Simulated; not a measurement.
`O[CH2][Zn][F]` + CH₄ → `[CH3][Zn][F]` + CH₃OH  (formal exchange of groups at a Zn–C bond)

Program: an electronic-structure code. Geometries: PBE0-D4/def2-TZVP. ΔE: electronic, gas phase. CBS: MP2 limit from def2 TZ/QZ plus the TZ coupled-cluster correction, frozen cores. This one scheme is used for every species. Functionals use def2-TZVPP. B3LYP here is the variant with VWN-RPA as its local correlation; programs differ in this. Scalar relativity is left out up to krypton. Each species was taken in one conformer, which may not be the lowest.

Q: Is it downhill or uphill in electronic energy at CCSD(T)/CBS, and by how much? (Estimate.)

A: Computed: Downhill: ΔE = -5.5 kcal/mol.

Q: What do these levels give: r2SCANh-D4, ωB97X-V, PBE-QIDH, PBE, r2SCAN, B3LYP, BHLYP, LC-ωPBE, CCSD/def2-SVP, MP2/def2-TZVPP, CCSD/def2-TZVPP, MP2/CBS(def2)? (Best estimate.)

A: the program gave: r2SCANh-D4 -4.4, ωB97X-V -5.1, PBE-QIDH -5.9, PBE -3.2, r2SCAN -3.9, B3LYP -4.2, BHLYP -5.6, LC-ωPBE -5.5, CCSD/def2-SVP -5.8, MP2/def2-TZVPP -6.0, CCSD/def2-TZVPP -6.0, MP2/CBS(def2) -5.9 kcal/mol.

Largest T1 diagnostic among the species: 0.016.

From PBE to PBE0 (25 % exact exchange), in def2-TZVPP and without D4, ΔE moves by −1.6 kcal/mol. In def2-TZVPP, CCSD(T) changes the Hartree–Fock value by +1.4 kcal/mol (the triples alone add +0.3 kcal/mol) and MP2 by +1.0 kcal/mol.

Wall times of runs on species here (5 to 7 atoms): CCSD(T)/def2-SVP single point (2 runs), 0.2 to 0.55 s each on 2 threads; PBE0-D4/def2-TZVP vibrational analysis (4 runs), 1.7 to 55 s each on 2 to 4 threads. They ran on Arm Neoverse V2 or Intel Xeon 6975P-C (where recorded). Some hosts were shared, and the program was a development build.
